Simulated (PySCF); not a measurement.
Cards and structures have been mixed up. Pair them.

Structures:
1. `CCCNC`
2. `FC(F)(F)CC[c+]1cc1`
3. `C=C/C=C\CNC=O`
4. `C=C[Si@H](N=C)C(Cl)Cl`

Card P (geometry GFN2-xTB):
- Rotational constants A, B, C: 4.333, 0.731, 0.708 GHz
- Isotropic shieldings of nuclei other than C and H, by class (GIAO PBE0/pcSseg-1): 257 (3 F) ppm
- 13C chemical shifts (computed TMS as zero) by class (GIAO PBE0/pcSseg-1): 199.1 (1 C), 181.2 (2 C), 131.7 (1 C), 35.1 (1 C), 28.0 (1 C) ppm
- HOMO energy (PBE0/pcSseg-1): -14.49 eV

Card Q (geometry GFN2-xTB):
- Rotational constants A, B, C: 1.449, 0.919, 0.589 GHz
- Isotropic shieldings of nuclei other than C and H, by class (GIAO PBE0/pcSseg-1): -146 (1 N), 378 (1 Si), 749 (1 Cl), 767 (1 Cl) ppm
- HOMO energy (PBE0/pcSseg-1): -7.35 eV
- 13C chemical shifts (computed TMS as zero) by class (GIAO PBE0/pcSseg-1): 179.0 (1 C), 144.9 (1 C), 138.6 (1 C), 72.4 (1 C) ppm

Card R (geometry GFN2-xTB):
* Rotational constants A, B, C: 18.752, 2.066, 1.960 GHz
* 13C chemical shifts (computed TMS as zero) by class (GIAO PBE0/pcSseg-1): 60.5 (1 C), 40.4 (1 C), 28.8 (1 C), 14.2 (1 C) ppm
* Isotropic shieldings of nuclei other than C and H, by class (GIAO PBE0/pcSseg-1): 217 (1 N) ppm
* HOMO energy (PBE0/pcSseg-1): -6.28 eV
* Dipole moment (PBE0/pcSseg-1): 0.96 D

Card S (geometry GFN2-xTB):
* Rotational constants A, B, C: 8.426, 0.741, 0.721 GHz
* Isotropic shieldings of nuclei other than C and H, by class (GIAO PBE0/pcSseg-1): 127 (1 N), -75 (1 O) ppm
* Point group: C1
* Dipole moment (PBE0/pcSseg-1): 3.87 D
* 13C chemical shifts (computed TMS as zero) by class (GIAO PBE0/pcSseg-1): 159.9 (1 C), 139.6 (1 C), 138.2 (1 C), 136.9 (1 C), 127.3 (1 C), 35.8 (1 C) ppm

All species are isolated and taken at one optimised geometry, non-relativistic unless stated; the electronic structure was computed with PySCF and density fitting. NMR classes are plain means over equivalent atoms (diastereotopic ones count apart unless rotation or inversion swaps them), as if these changed places fast.

Problem. Which card belongs to which structure?

Solution. P = 2, Q = 4, R = 1, S = 3. What ties each card to its structure:
- 1 (card R), C4H11N, monoisotopic mass 73.1 u, 5 heavy atoms: 4 C in 4 classes; the least shielded carbon (60.5 ppm) is an sp3 carbon bound to nitrogen; an asymmetric top with C = 1.960 GHz, the highest such constant on the cards; dipole 0.96 D.
- 2 (card P), [C6H6F3]+, monoisotopic mass 135.0 u, 9 heavy atoms: 6 C in 5 classes; a HOMO at -14.49 eV for the only species of charge +1; the least shielded carbon (199.1 ppm) is an unsaturated ring carbon; an asymmetric top with C = 0.708 GHz.
- 3 (card S), C6H9NO, monoisotopic mass 111.1 u, 8 heavy atoms: 6 C in 6 classes; the least shielded carbon (159.9 ppm) is an amide carbonyl carbon; an asymmetric top with C = 0.721 GHz; dipole 3.87 D.
- 4 (card Q), C4H7Cl2NSi, monoisotopic mass 167.0 u, 8 heavy atoms: 4 C in 4 classes; the least shielded carbon (179.0 ppm) is a C=N carbon; an asymmetric top with C = 0.589 GHz, the lowest such constant on the cards. NMR values of atoms bound to several Cl lack the spin–orbit term that these neighbours bring.

Time and hardware: 4 timed runs behind this (PBE0/pcSseg-1 NMR shielding; inputs of 15 to 17 atoms) needed 9 to 55 s of wall time each, on one thread of Arm Neoverse N1 (where recorded). Some hosts were shared with other jobs.
